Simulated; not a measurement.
```xyz
8

O    -0.3771    0.8726   -0.2542
C    -0.6611   -0.0770    0.8193
O     0.3526   -0.9761    0.8121
Zn    1.3493   -0.4843   -0.6480
Br    2.8360   -0.3471   -2.3119
H    -1.1559    1.0473   -0.7908
H    -0.7007    0.4978    1.7540
H    -1.6431   -0.5333    0.6194
```

Total charge 0; spin multiplicity 1.

**Question.** List the PBE/def2-TZVPP orbital energies in eV (the Gaussian-basis code of the program). (An estimate is asked.)

**Answer.** Computed: Occupied: -13088.52, -9407.83, -1681.64, -1516.01, -1515.95, -1515.95, -1134.28, -1000.10, -1000.06, -1000.00, -511.63, -509.98, -271.78, -228.42, -170.57, -170.39, -170.38, -126.56, -83.98, -83.92, -83.83, -67.23, -67.18, -67.18, -67.05, -67.05, -27.06, -24.59, -18.72, -16.53, -14.19, -12.77, -12.51, -12.14, -12.10, -12.07, -11.70, -10.55, -9.90, -8.77, -8.21, -7.27, -7.01, -6.88, -6.14. Lowest empty: -1.72, -0.79, -0.50, 0.48, 1.20, 1.83, 2.14, 2.55.
